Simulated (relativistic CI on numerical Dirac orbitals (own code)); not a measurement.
# No¹⁰¹⁺: computed level list

These numbers are calculated, not measured: Dirac equation for one electron, model QED (radiative potential, 1s self-energy scaled to tabulated hydrogen-like ionisation energies) (own radial code, finite nucleus).

CI space: 1s, 2s, 2p, 3s, 3p, 3d, 4s, 4p, 4d, 4f, 5s, 5p, 5d, 5f, 5g, 6s, 6p, 6d. Levels of other configurations are missing.

The lowest level is 1s 2S_1/2, with 100 % of that term; Hund's rules for 1s give 2S with J = 1/2, in agreement.

| No. | Configuration | Term | J | E (Ry) | % | Landé g | Lifetime (s) |
| --- | --- | --- | --- | --- | --- | --- | --- |
| 1 | 1s | 2S | 1/2 | 0.0 | 100 | 1.564 |  |
| 2 | 2p | 2P° | 1/2 | 9149.4 | 100 | 0.550 | 1.39e-17 |
| 3 | 2s | 2S | 1/2 | 9160.8 | 100 | 1.887 |  |
| 4 | 2p | 2P° | 3/2 | 9710.5 | 100 | 1.258 | 1.74e-17 |
| 5 | 3p | 2P° | 1/2 | 11026.3 | 100 | 0.617 | 5.32e-17 |
| 6 | 3s | 2S | 1/2 | 11029.7 | 100 | 1.953 | 4.79e-16 |
| 7 | 3d | 2D | 3/2 | 11193.3 | 100 | 0.765 | 1.10e-16 |
| 8 | 3p | 2P° | 3/2 | 11193.7 | 100 | 1.300 | 5.42e-17 |
| 9 | 3d | 2D | 5/2 | 11232.8 | 100 | 1.168 | 1.37e-16 |
| 10 | 4p | 2P° | 1/2 | 11657.2 | 100 | 0.639 | 1.31e-16 |
| 11 | 4s | 2S | 1/2 | 11658.5 | 100 | 1.976 | 7.82e-16 |
| 12 | 4d | 2D | 3/2 | 11726.4 | 100 | 0.780 | 2.47e-16 |
| 13 | 4p | 2P° | 3/2 | 11726.6 | 100 | 1.315 | 1.24e-16 |
| 14 | 4f | 2F° | 5/2 | 11743.2 | 100 | 0.839 | 6.01e-16 |
| 15 | 4d | 2D | 5/2 | 11743.3 | 100 | 1.182 | 3.09e-16 |
| 16 | 4f | 2F° | 7/2 | 11751.1 | 100 | 1.125 | 6.45e-16 |
| 17 | 5p | 2P° | 1/2 | 11938.7 | 100 | 0.649 | 2.63e-16 |
| 18 | 5s | 2S | 1/2 | 11939.3 | 100 | 1.986 | 1.31e-15 |
| 19 | 5d | 2D | 3/2 | 11973.5 | 100 | 0.787 | 4.68e-16 |
| 20 | 5p | 2P° | 3/2 | 11973.6 | 100 | 1.322 | 2.39e-16 |
| 21 | 5f | 2F° | 5/2 | 11982.1 | 100 | 0.845 | 1.14e-15 |
| 22 | 5d | 2D | 5/2 | 11982.2 | 100 | 1.189 | 5.88e-16 |
| 23 | 5g | 2G | 7/2 | 11986.2 | 100 | 0.877 | 2.05e-15 |
| 24 | 5f | 2F° | 7/2 | 11986.2 | 100 | 1.132 | 1.23e-15 |
| 25 | 5g | 2G | 9/2 | 11988.6 | 100 | 1.100 | 2.11e-15 |
| 26 | 6p | 2P° | 1/2 | 12087.4 | 100 | 0.655 | 4.62e-16 |
| 27 | 6s | 2S | 1/2 | 12087.8 | 100 | 1.991 | 2.11e-15 |
| 28 | 6d | 2D | 3/2 | 12107.3 | 100 | 0.791 | 7.95e-16 |
| 29 | 6p | 2P° | 3/2 | 12107.4 | 100 | 1.326 | 4.10e-16 |
| 30 | 6d | 2D | 5/2 | 12112.3 | 100 | 1.192 | 1.00e-15 |

Energies count from the lowest computed level; ° marks odd parity; lifetimes are radiative, by E1, M1, E2, M2 decay to levels of this space only; some are left blank where a channel outside the calculation adds to the decay or the decay crosses a small, uncertain gap.

Run time: a run of the calculation behind this took 1.5 s on one thread (processor not recorded).
